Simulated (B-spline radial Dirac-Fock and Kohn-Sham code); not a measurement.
Elastic scattering of 105 eV electrons by the Og atom

Model: relativistic (Dirac) partial waves in the static field of the Dirac-Fock atom with Furness-McCarthy exchange, without polarisation or absorption potentials. Program: a radial B-spline solver. Below a few hundred eV the neglected polarisation potential matters, most of all at small angles.

The run's input, task.json:

```json
{"items": [{
  "Z": 118,
  "q": 0,
  "cfg": [[1, 0, 2], [2, 0, 2], [2, 1, 6], [3, 0, 2], [3, 1, 6], [3, 2, 10], [4, 0, 2], [4, 1, 6], [4, 2, 10], [4, 3, 14], [5, 0, 2], [5, 1, 6], [5, 2, 10], [5, 3, 14], [6, 0, 2], [6, 1, 6], [6, 2, 10], [7, 0, 2], [7, 1, 6]],
  "A": 295,
  "rrms": 6.1352,
  "do": "elastic",
  "energies": [[105.0, 0]],
  "theta": [0, 10, 20, 30, 40, 50, 60, 70, 80, 90, 100, 110, 120, 130, 140, 150, 160, 170, 180]
}]}
```

Launch: `python xray2_run.py task.json out`

```
θ (°)  dσ/dΩ (a₀²/sr)  Sherman function
    0            58.9             0.000
   10            34.2            -0.018
   20            14.0             0.014
   30            9.84             0.117
   40            4.25             0.268
   50           0.458             0.806
   60           0.562            -0.660
   70            1.19            -0.507
   80           0.727            -0.533
   90           0.173            -0.364
  100          0.0994             0.898
  110           0.322             0.106
  120           0.803            -0.085
  130            1.09            -0.070
  140           0.523            -0.039
  150          0.0316            -0.521
  160            1.61            -0.047
  170            4.94            -0.017
  180            6.74             0.000
```

The total elastic cross section is 28.4 a₀², the first transport cross section 11.0 a₀² and the second, weighted with (3/2) sin²θ, 11.7 a₀². The mean deflection is ⟨1 − cos θ⟩ = 0.388, and 15 % of the collisions scatter beyond 90°.

On this grid of angles the cross section has minima near 50°, 100°, 150°, from interference among the few low partial waves with large phase shifts.

Phase shifts modulo π (rad) for κ = −1 to −5: -1.158, -1.040, -0.833, -1.242, 0.202.

Values without a named source are computed, but for edge energies of neutral atoms, which are taken from tables.
